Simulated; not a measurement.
`C[Si](N)(O)F` + H–F → `C[Si](O)(F)F` + NH₃  (ligand exchange at the Si–N bond)

Gas-phase electronic energies from the program, PBE0-D4/def2-TZVP geometries. CCSD(T)/CBS adds triple-zeta CCSD(T) − MP2 to the extrapolated MP2 energy (def2 sets, frozen cores). This one scheme is used for every species. DFT in def2-TZVPP. B3LYP here is the variant with VWN-RPA as its local correlation; programs differ in this. HSE06 is defined as in plane-wave codes. One conformer a species, not always the lowest.

| level | ΔE (kJ/mol) | difference from CCSD(T)/CBS |
| --- | --- | --- |
| LDA (SPW92) | -86.4 | 5.5 |
| PBE-D4 | -89.4 | 2.5 |
| revPBE-D4 | -85.5 | 6.4 |
| BLYP-D4 | -94.2 | -2.3 |
| r2SCAN-D4 | -97.9 | -6.0 |
| B97M-V | -103.7 | -11.8 |
| PBE0-D4 | -89.2 | 2.7 |
| B3LYP-D4 | -94.6 | -2.7 |
| r2SCANh-D4 | -96.9 | -5.0 |
| r2SCAN0-D4 | -95.6 | -3.7 |
| HSE06-D4 | -89.2 | 2.7 |
| BHLYP-D4 | -96.9 | -5.0 |
| ωB97X-V | -94.8 | -2.9 |
| ωB97M-V | -94.2 | -2.3 |
| B2PLYP | -98.5 | -6.6 |
| PBE-QIDH | -92.0 | -0.1 |
| PBE | -93.3 | -1.4 |
| revPBE | -95.5 | -3.6 |
| BLYP | -102.4 | -10.5 |
| r2SCAN | -99.0 | -7.1 |
| PBE0 | -92.6 | -0.7 |
| B3LYP | -100.8 | -8.9 |
| r2SCANh | -98.1 | -6.2 |
| r2SCAN0 | -96.8 | -4.9 |
| HSE06 | -92.3 | -0.4 |
| BHLYP | -101.7 | -9.8 |
| CAM-B3LYP | -100.0 | -8.1 |
| LC-ωPBE | -92.4 | -0.5 |
| HF/def2-SVP | -95.5 | -3.6 |
| MP2/def2-SVP | -91.2 | 0.7 |
| CCSD/def2-SVP | -92.9 | -1.0 |
| CCSD(T)/def2-SVP | -92.5 | -0.6 |
| HF/def2-TZVPP | -107.1 | -15.2 |
| MP2/def2-TZVPP | -91.4 | 0.5 |
| SCS-MP2/def2-TZVPP | -95.4 | -3.5 |
| CCSD/def2-TZVPP | -95.5 | -3.6 |
| SCS-MP2/def2-QZVPP | -94.8 | -2.9 |
| HF/CBS(def2) | -108.8 | -16.9 |
| MP2/CBS(def2) | -89.4 | 2.5 |
| CCSD/CBS(def2) | -93.5 | -1.6 |
| CCSD(T)/CBS | -91.9 | 0 |

Largest T1 diagnostic among the species: 0.011.

In def2-TZVPP, CCSD(T) changes the Hartree–Fock value by +13.2 kJ/mol (the triples alone add +1.6 kJ/mol) and MP2 changes it by +15.7 kJ/mol. The D4 term adds +6.2 kJ/mol with B3LYP and +3.4 kJ/mol with PBE0; it sums over pairs of atoms, weighted by their polarisabilities, and B3LYP, whose exchange is more repulsive, gets the larger term.

CCSD(T)/CBS has its own doubt, a few kJ/mol and more with outer-core shells, so smaller differences from it don't rank the levels.

Wall-clock times of runs on species here (2 to 11 atoms): BLYP-D4/def2-TZVPP single point (4 runs), 0.15 to 1.4 s each on 2 to 4 threads; PBE-D4/def2-TZVPP single point (4 runs), 0.2 to 1.8 s each on 2 to 4 threads; r2SCAN0-D4/def2-TZVPP single point (4 runs), 0.45 to 3 s each on 2 to 4 threads; B97M-V/def2-TZVPP single point (4 runs), 0.45 to 4.4 s each on 2 to 4 threads; CCSD(T)/def2-QZVPP single point (2 runs), 0.75 to 10 s each on 2 threads; PBE0-D4/def2-TZVP vibrational analysis (4 runs), 1.2 to 73 s each on 2 to 4 threads. They ran on various AMD EPYC and Intel Xeon processors (where recorded). Some hosts were shared with other jobs. The program was a development build.
